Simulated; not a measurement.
Reaction (redistribution): `BCB(C)C` + `[OH][Y]([F])[F]` → `BCB(C)O` + `[CH3][Y]([F])[F]`

Gas-phase electronic energies from the program, PBE0-D4/def2-TZVP geometries. CCSD(T)/CBS adds triple-zeta CCSD(T) − MP2 to the extrapolated MP2 energy (def2 sets, frozen cores). DFT in def2-TZVPP. Elements past krypton have def2 core potentials. For Y outer-core shells are correlated without core-valence functions, which leaves a few kJ/mol of doubt a bond. Each species was taken in one conformer, which may not be the lowest.

```tsv
level	ΔE (kJ/mol)	difference from CCSD(T)/CBS
PBE-D4	58.5	-7.0
r2SCAN-D4	61.4	-4.1
ωB97M-V	61.8	-3.7
PBE	56.3	-9.2
PBE0	58.5	-7.0
SCS-MP2/def2-TZVPP	67.0	1.5
HF/def2-QZVPP	65.2	-0.3
MP2/def2-QZVPP	70.9	5.4
HF/CBS(def2)	65.4	-0.1
MP2/CBS(def2)	72.5	7.0
CCSD(T)/CBS	65.5	0
```

Largest T1 diagnostic among the species: 0.015.

The D4 term adds +3.3 kJ/mol with B3LYP and +1.9 kJ/mol with PBE0; it sums over pairs of atoms, weighted by their polarisabilities, and B3LYP, whose exchange is more repulsive, gets the larger term.

B3LYP here is the variant with VWN-RPA as its local correlation; programs differ in this.

CCSD(T)/CBS has its own doubt, a few kJ/mol and more with outer-core shells, so smaller differences from it don't rank the levels.

Wall-clock times of runs on species here (5 to 15 atoms): PBE-D4/def2-TZVPP single point (4 runs), 1.2 to 3 s each; PBE0-D4/def2-TZVP vibrational analysis (3 runs), 35 s to 2.8 min each. They ran on 2 to 4 threads of Arm Neoverse V1 (where recorded). Some hosts were shared, so the times are rough. The program was a development build.
